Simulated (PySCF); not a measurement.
Species: C2H7F3O2Si3.
Cartesian coordinates in Å at the PBE0-D3(BJ)/def2-SVP level; atoms count from 1:
```
atom  x, y, z in Å
O1    -2.7583   -1.8181    0.5103
C2    -2.3377   -0.7240    0.2474
Si3   -0.7061   -0.4441   -0.7710
Si4    1.0396   -0.6544    0.7947
O5     2.5148   -0.4749    0.0598
Si6    3.4575    0.5486   -0.8472
C7    -3.0655    0.5227    0.7948
F8    -3.9790    0.2175    1.6956
F9    -2.1637    1.3408    1.3517
F10   -3.6465    1.1761   -0.2103
H11   -0.7222    0.9083   -1.4040
H12   -0.6733   -1.5093   -1.8125
H13    0.8433    0.3831    1.8528
H14    0.9671   -2.0115    1.4056
H15    2.7888    0.8185   -2.1566
H16    4.7723   -0.1094   -1.0757
H17    3.6529    1.8420   -0.1265
```

Method: PBE0-D3(BJ)/def2-SVP geometry optimisation, gas phase (PySCF 2.14.0).

Take the most abundant isotopes and a rigid rotor. The values belong to one conformer with, in the numbering `[O:1]=[C:2]([SiH2:3][SiH2:4][O:5][SiH3:6])[C:7]([F:8])([F:9])[F:10]`, O1–C2–Si3–Si4 -82°, C2–Si3–Si4–O5 179°, Si3–Si4–O5–Si6 58°.

Q: What are A, B and C (MHz)?

A: Ia = 278.55, Ib = 1540.11, Ic = 1588.78 u·Å²; 505379 MHz·u·Å²/I gives A = 1814, B = 328.1, C = 318.1 MHz.

Q: Classify the top.

A: A near-prolate asymmetric top: κ = (2 × 328.1 − 1814 − 318.1)/(1814 − 318.1) = -0.99.

Q: What does the inertial defect say?

A: Not planar: Δ = Ic − Ia − Ib = -229.88 u·Å². For a rigid frame Δ = −2 Σ m c², so Σ m c² = 114.94 u·Å² lies off the ab plane: 15.38 from hydrogen and 99.56 from heavier atoms. The atom farthest from that plane is 2.13 Å away.

Q: Predict some low-J microwave lines.

A: The dipole components are |μa| = 2.15 D, |μb| = 1.03 D, |μc| = 0.48 D. The squared components, which scale the intensities, stand as 1.00 : 0.23 : 0.05 (a : b : c). Some lines, for components of 0.1 D or more:

| type | branch | J(Ka,Kc) | MHz | lower level (cm⁻¹) |
| --- | --- | --- | --- | --- |
| b | R | 3(0,3) ← 2(1,2) | 462 | 0.114 |
| a | R | 1(0,1) ← 0(0,0) | 646 | 0.000 |
| a | R | 2(1,2) ← 1(1,1) | 1282 | 0.071 |
| a | R | 2(0,2) ← 1(0,1) | 1292 | 0.022 |
| a | R | 2(1,1) ← 1(1,0) | 1303 | 0.071 |
| c | Q | 3(1,3) ← 3(0,3) | 1461 | 0.129 |
| c | Q | 2(1,2) ← 2(0,2) | 1476 | 0.065 |
| c | Q | 1(1,1) ← 1(0,1) | 1486 | 0.022 |
| b | Q | 1(1,0) ← 1(0,1) | 1496 | 0.022 |
| b | Q | 2(1,1) ← 2(0,2) | 1506 | 0.065 |
| b | Q | 3(1,2) ← 3(0,3) | 1522 | 0.129 |
| a | R | 3(2,2) ← 2(2,1) | 1939 | 0.264 |
| a | R | 3(2,1) ← 2(2,0) | 1939 | 0.264 |
| b | R | 1(1,1) ← 0(0,0) | 2132 | 0.000 |
| b | R | 2(1,2) ← 1(0,1) | 2769 | 0.022 |
| c | Q | 3(2,2) ← 3(1,2) | 4443 | 0.180 |
| c | Q | 2(2,1) ← 2(1,1) | 4459 | 0.115 |
| b | Q | 2(2,1) ← 2(1,2) | 4489 | 0.114 |
| b | Q | 3(2,2) ← 3(1,3) | 4504 | 0.178 |
| b | R | 2(2,0) ← 1(1,1) | 5771 | 0.071 |
| b | R | 3(2,2) ← 2(1,1) | 6397 | 0.115 |
| c | R | 3(2,1) ← 2(1,1) | 6398 | 0.115 |
| c | R | 3(2,2) ← 2(1,2) | 6427 | 0.114 |
| b | R | 3(2,1) ← 2(1,2) | 6428 | 0.114 |
| b | Q | 3(3,0) ← 3(2,1) | 7456 | 0.328 |
| b | Q | 3(3,1) ← 3(2,2) | 7456 | 0.328 |
| c | R | 3(3,0) ← 2(2,0) | 9395 | 0.264 |
| b | R | 3(3,0) ← 2(2,1) | 9395 | 0.264 |

Stationary, but not proved a minimum. Zero-point vibration and centrifugal distortion are left out. A rigid rotor knows nothing of internal rotation, which can split or shift real lines.

Timing: the PBE0-D3(BJ)/def2-SVP geometry optimisation behind this (17 atoms in its input) needed 17 min (wall time) on one thread of Intel Xeon at 2.5 GHz, with a peak memory of 0.95 GiB. The host was shared, so the time is rough.
